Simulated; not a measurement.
The gradient vanishes at this geometry of GeH5.

```xyz
6

Ge     0.0000     0.0000     0.0001
H      0.0000     0.0000     1.5579
H      1.3492     0.0000    -0.7788
H      0.0000     1.6676    -0.0002
H     -1.3492     0.0000    -0.7788
H      0.0000    -1.6676    -0.0002
```
Charge 0, spin multiplicity 2.

**Question.** Is this stationary point a minimum or a saddle point for PBE-D3(BJ)/def2-TZVP, unrestricted? Give the evidence from the Hessian.

**Answer.** First-order saddle, 121i cm⁻¹. Vibrational wavenumbers (cm⁻¹): 121i, 377, 377, 726, 726, 921, 921, 1420, 1439, 1982, 2026, 2026. The lowest imaginary mode moves mainly H3, H5, H2. Stepping along it and relaxing lowers the energy by 4.67 kcal/mol: it ends as a complex of GeH4 + H (closest contact H3···H6 3.3 Å), SMILES [GeH4].[H], and the point group is then C3v (minimum of the loosely bound pieces). The finite-difference Hessian keeps the D3 coordination weights fixed. At the final point <S²> = 0.75. At the end point: Which piece holds the spin is not read from the run. At the end point: Distances between the pieces and their soft modes are only loosely converged.
